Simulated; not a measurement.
Species: neutral zirconium. Configuration: [Kr] 4d2 5s2. Calculated with a radial shooting solver on a logarithmic mesh with Libxc functionals: scalar-relativistic Kohn-Sham, PBEsol, spin-polarised, spherical densities, point nucleus; open shells are filled with parallel spins first (spin-orbit coupling, left out, can overturn this in heavy ions).

Normalised radial functions P(r) = r R(r), r in bohr:

r         4s down    5s up  4d down
0.00468    0.1123   0.0352   0.0000
0.006242   0.1381   0.0432   0.0001
0.008393   0.1664   0.0521   0.0002
0.01119    0.1922   0.0602   0.0004
0.01505    0.2109   0.0660   0.0010
0.02007    0.2118   0.0663   0.0021
0.02699    0.1822   0.0570   0.0046
0.03628    0.1079   0.0337   0.0099
0.04839   -0.0130  -0.0042   0.0200
0.06506   -0.1722  -0.0541   0.0395
0.08678   -0.3123  -0.0978   0.0723
0.1167    -0.3540  -0.1104   0.1243
0.1556    -0.2126  -0.0653   0.1911
0.2092     0.1183   0.0390   0.2608
0.2813     0.4661   0.1466   0.2970
0.3752     0.5427   0.1645   0.2563
0.5044     0.1787   0.0398   0.1071
0.6727    -0.4521  -0.1600  -0.1291
0.9045    -0.9633  -0.2818  -0.4004
1.206     -1.0164  -0.1850  -0.6011
1.622     -0.6820   0.1138  -0.6696
2.181     -0.2955   0.4324  -0.6016
2.908     -0.0833   0.5872  -0.4669
3.91      -0.0131   0.5294  -0.3138
5.215     -0.0011   0.3356  -0.1764
7.012     0.0000   0.1431  -0.0759
9.352     0.0000   0.0409  -0.0250
12.57     0.0000   0.0065  -0.0053

4s down: eigenvalue -53.847 eV, 3 radial nodes at r = 0.0471, 0.191, 0.550 bohr, <r> = 1.21 bohr, 90 % of the charge inside 1.77 bohr. 5s up: eigenvalue -4.739 eV, 4 radial nodes at r = 0.0471, 0.190, 0.536, 1.47 bohr, <r> = 3.64 bohr, 90 % of the charge inside 5.40 bohr. 4d down (empty): eigenvalue -2.903 eV, 1 radial node at r = 0.581 bohr, <r> = 2.38 bohr, 90 % of the charge inside 4.02 bohr.

Timing: the run behind this took 0.35 s of wall time on one thread (processor not recorded).
